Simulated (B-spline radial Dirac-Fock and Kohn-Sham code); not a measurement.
Neutral tennessine: differential elastic cross section for electrons at 170 eV

These are calculated numbers from a B-spline atomic structure program; the model is relativistic (Dirac) partial waves in the static field of the Dirac-Fock atom with Furness-McCarthy exchange, without polarisation or absorption potentials. Below a few hundred eV the neglected polarisation potential matters, most of all at small angles.

```tsv
θ (°)	dσ/dΩ (a₀²/sr)	Sherman function
5	137	0.004
10	83.2	0.011
15	41.0	0.029
20	18.7	0.064
25	8.87	0.113
30	4.72	0.145
35	2.74	0.126
40	1.55	0.041
45	0.753	-0.157
50	0.324	-0.615
55	0.228	-0.899
60	0.333	-0.518
65	0.463	-0.292
70	0.503	-0.230
75	0.443	-0.270
80	0.352	-0.401
85	0.301	-0.557
90	0.303	-0.609
95	0.312	-0.584
100	0.270	-0.581
105	0.164	-0.671
110	0.0514	-0.958
115	0.0212	0.842
120	0.129	0.632
125	0.345	0.386
130	0.553	0.297
135	0.619	0.270
140	0.481	0.292
145	0.214	0.406
150	0.0187	0.886
155	0.126	-0.437
160	0.675	-0.163
165	1.61	-0.083
170	2.69	-0.044
175	3.54	-0.020
```

The total elastic cross section is 33.4 a₀², the first transport cross section 6.11 a₀² and the second, weighted with (3/2) sin²θ, 7.23 a₀². The mean deflection is ⟨1 − cos θ⟩ = 0.183, and 6.8 % of the collisions scatter beyond 90°.

On this grid of angles the cross section has minima near 55°, 85°, 115°, 150°, from interference among the few low partial waves with large phase shifts.
